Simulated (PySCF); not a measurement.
Computed shifts of a molecule C2H7FOSi2, PBE/pcSseg-1 (PySCF), GIAO, gas phase, atoms alike by connectivity averaged where their shifts nearly agree, in ppm (number of nuclei): ¹³C: 316.3 (1), -1.7 (1). ²⁹Si: -14.2 (1), -83.4 (1). ¹⁹F: -235.5 (1). ¹H: 5.08 (1), 4.60 (3), 0.56 (3). References: ¹³C against TMS (σ = 182.0 ppm); ²⁹Si against TMS (σ = 335.4 ppm); ¹⁹F against CFCl3 (σ = 133.6 ppm); ¹⁷O against H2O (σ = 334.3 ppm); ¹H against TMS (σ = 31.49 ppm), references at their B3LYP-D3(BJ)/def2-TZVP geometries, non-relativistic. Geometry: B3LYP-D3(BJ)/def2-SVP. One conformer was computed; it need not be the lowest.

Question: Which molecule gave these data?
(A) F[SiH2]O/C=C\[SiH3]
(B) F[Si@@H]1CO[C@H]1[SiH3]
(C) F[C@H]1CO[Si@@H]1[SiH3]
(D) C[Si@H](F)C(=O)[SiH3]

Answer: D, C[Si@H](F)C(=O)[SiH3]
